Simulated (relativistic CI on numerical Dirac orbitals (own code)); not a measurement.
## Sensitivity of the levels of Ts⁹⁵⁺ to α and to the nuclear radius

Calculated at this level of theory: Dirac-Coulomb-Breit CI, KLI orbitals optimised for each configuration, derivatives by finite differences, unscaled Slater integrals, QED left out (own radial code, finite nucleus).

Configurations in the expansion (outside the closed core [Ne] 3s2): 3p⁶3d⁴, 3p⁵3d⁵, 3p⁴3d⁶, 3p⁶3d³4p, 3p⁶3d²4s², 3p⁶3d²4s4p. Levels of other configurations are missing.

With x = (α/α₀)² − 1 an excitation energy changes as ω = ω₀ + qx; K = 2q/ω₀ is the relative enhancement. Terms are leading LS components, so labels can repeat. The field-shift factor is F = δν/δ⟨r²⟩ for the transition from the lowest level.

Lowest level 3p⁶3d⁴ ³P0.

```
      Level  ω₀ (cm⁻¹)   q (cm⁻¹)     K  F (GHz/fm²)
 3p⁶3d⁴ ³P1    4826366  5.207e+06  2.16         2020
 3p⁶3d⁴ ¹G4    4952998  5.138e+06  2.07         2020
 3p⁶3d⁴ ¹D2    5054231  5.188e+06  2.05         2030
 3p⁶3d⁴ ³F3    5093527  5.184e+06  2.04         2040
3p⁵3d⁵ ³F°4    9503109  5.779e+06  1.22         3700
3p⁵3d⁵ ³P°2    9598957  5.804e+06  1.21         3710
3p⁵3d⁵ ³D°3    9745966  5.815e+06  1.19         3720
 3p⁶3d⁴ ⁵D2    9759790  1.042e+07  2.13         4040
 3p⁶3d⁴ ⁵D0    9786579  1.044e+07  2.13         4050
 3p⁶3d⁴ ³H4    9788067  1.037e+07  2.12         4040
 3p⁶3d⁴ ³H5    9837865  1.033e+07   2.1         4040
 3p⁶3d⁴ ⁵D3    9840727   1.04e+07  2.11         4050
 3p⁶3d⁴ ¹I6    9849870  1.029e+07  2.09         4040
 3p⁶3d⁴ ³F3    9981064  1.038e+07  2.08         4060
 3p⁶3d⁴ ³G4    9983666  1.035e+07  2.07         4050
 3p⁶3d⁴ ³D1    9988291  1.042e+07  2.09         4060
 3p⁶3d⁴ ³F2   10036322  1.039e+07  2.07         4060
3p⁵3d⁵ ³D°1   10175212  5.849e+06  1.15         3780
 3p⁶3d⁴ ³F2   10235703  1.043e+07  2.04         4090
 3p⁶3d⁴ ³F4   10303204  1.041e+07  2.02         4090
 3p⁶3d⁴ ¹D2   10539149  1.045e+07  1.98         4120
 3p⁶3d⁴ ¹S0   10831669  1.051e+07  1.94         4150
3p⁵3d⁵ ⁷P°4   14246705  1.099e+07  1.54         5730
```

At this charge energies of transitions that change n are usually good to better than 1 %, and those within a shell (Δn = 0) to a few per cent.
